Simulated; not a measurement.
A set of 12 reactions (redistribution), with CCSD(T)/CBS values in kJ/mol:

| reaction | ΔE |
| --- | --- |
| `[CH3][Sb]([CH3])[SH]` + `C[O][Zn][NH2]` → `[CH3][Sb]([NH2])[SH]` + `C[O][Zn][CH3]` | 12.5 |
| `C[SiH2][SiH]([AlH2])Cl` + `[SiH3]/C=C/[SiH3]` → `C[SiH2]/C=C/[SiH3]` + `[AlH2][SiH]([SiH3])Cl` | -3.7 |
| `CB(N)[SiH2]Cl` + `NC(F)O[SiH3]` → `NC(F)[SiH2]Cl` + `CB(N)O[SiH3]` | -148.1 |
| `B[SiH](F)CC` + `C=[CH][In]([Cl])[Cl]` → `B[SiH](F)C=C` + `C[CH2][In]([Cl])[Cl]` | -3.5 |
| `[CH3][AlH][O][SiH2]O` + `BC(=C)C[SiH3]` → `B[C](=C)[AlH][CH3]` + `O[SiH2]OC[SiH3]` | 249.4 |
| `[AlH2][CH2][SiH2][SeH]` + `[OH][GaH][CH2][SiH3]` → `[SiH3]C[SiH2][SeH]` + `[OH][GaH][CH2][AlH2]` | 30.8 |
| `[NH2][Al]([NH2])[F]` + `[F][Y]([Cl])[Cl]` → `[NH2][Al]([F])[Cl]` + `[NH2][Y]([F])[Cl]` | 49.9 |
| `NB[SeH]` + `N[SiH2][InH2]` → `NB[SiH2]N` + `[SeH][InH2]` | -16.8 |
| `[OH][Ga]([F])[CH2][SiH3]` + `C[SiH](F)F` → `F[SiH](F)[SiH3]` + `C[CH2][Ga]([OH])[F]` | 87.1 |
| `[OH][Al]1[CH2][CH2]1` + `[NH]=[V]([NH2])([NH2])[Cl]` → `[NH2][Al]1[CH2][CH2]1` + `[NH]=[V]([NH2])([OH])[Cl]` | 1.4 |
| `F[SiH2][InH2]` + `[NH2][Zr]([NH2])([F])[F]` → `N[SiH2][InH2]` + `[NH2][Zr]([F])([F])[F]` | -32.8 |
| `CCB(C)O` + `N[SiH2]C=O` → `CCBO` + `CN[SiH2]C=O` | 93.4 |

Computed with an electronic-structure code on PBE0-D4/def2-TZVP structures; ΔE is electronic, products minus reactants. CCSD(T)/CBS is the MP2 limit (def2-TZVPP, def2-QZVPP) plus CCSD(T) − MP2 in def2-TZVPP, frozen cores. This one scheme is used for every species. Double bonds are as drawn, so ΔE can hold a change between cis and trans. Functionals use def2-TZVPP. B3LYP here is the variant with VWN-RPA as its local correlation; programs differ in this. def2 core potentials past Kr. For Ga, In, Sb, Se, V, Y, Zr outer-core shells are correlated without core-valence functions, which leaves a few kJ/mol of doubt a bond. Scalar relativity is left out up to krypton. One conformer a species, not always the lowest. Close contacts that the SMILES don't draw, and that count in the energies: Se···Al 2.70 Å in `[AlH2][CH2][SiH2][SeH]`.

Task: Give the mean, mean absolute and largest difference (level minus CCSD(T)/CBS, kJ/mol) for: PBE-D4, r2SCAN-D4, PBE0-D4, ωB97X-V, ωB97M-V, PBE, r2SCAN, PBE0, B3LYP, HF/def2-TZVPP, MP2/def2-TZVPP, HF/def2-QZVPP, MP2/def2-QZVPP, CCSD/CBS(def2). (Best estimate.)

Result: the program gave:
```tsv
level	mean	mean absolute	largest
PBE-D4	-3.6	7.6	-16.1
r2SCAN-D4	-0.8	3.5	-7.8
PBE0-D4	-1.5	5.0	10.4
ωB97X-V	-2.2	4.1	-8.5
ωB97M-V	-1.0	3.1	-6.2
PBE	-4.1	7.6	-17.2
r2SCAN	-0.9	3.5	-8.0
PBE0	-2.0	5.0	11.0
B3LYP	-4.1	4.3	-8.5
HF/def2-TZVPP	-2.3	5.6	-17.3
MP2/def2-TZVPP	2.0	3.7	9.9
HF/def2-QZVPP	-2.2	5.9	-17.7
MP2/def2-QZVPP	2.0	3.7	10.2
CCSD/CBS(def2)	-0.1	0.9	-2.7
```

The largest T1 diagnostic in the set is 0.031, for `[NH]=[V]([NH2])([NH2])[Cl]` (customary mark 0.02).

CCSD(T)/CBS is a level of theory with its own doubt, and the functionals carry their triple-zeta basis error, so these figures describe this set and don't rank the functionals.

Wall times of runs on species here (4 to 15 atoms): PBE-D4/def2-TZVPP single point (47 runs), 0.8 to 8 s each on 2 to 4 threads; r2SCAN-D4/def2-TZVPP single point (47 runs), 1.2 to 18 s each on 2 to 4 threads; B97M-V/def2-TZVPP single point (34 runs), 2.2 to 36 s each on 2 to 4 threads; CCSD(T)/def2-QZVPP single point (3 runs), 14 s to 1.9 min each on one NVIDIA H100 GPU, with 2 threads; PBE0-D4/def2-TZVP relaxation (47 runs), 7 s to 3.1 min each on 2 to 4 threads, plus one NVIDIA H100 GPU for 3 of the runs; CCSD(T)/def2-TZVPP single point (45 runs), 8.5 s to 22 min each on 2 to 4 threads, plus one NVIDIA H100 GPU for 4 of the runs. They ran on various AMD EPYC, Arm Neoverse and Intel Xeon processors (where recorded). Some hosts and some GPUs were shared, so the times are rough. The program was a development build.
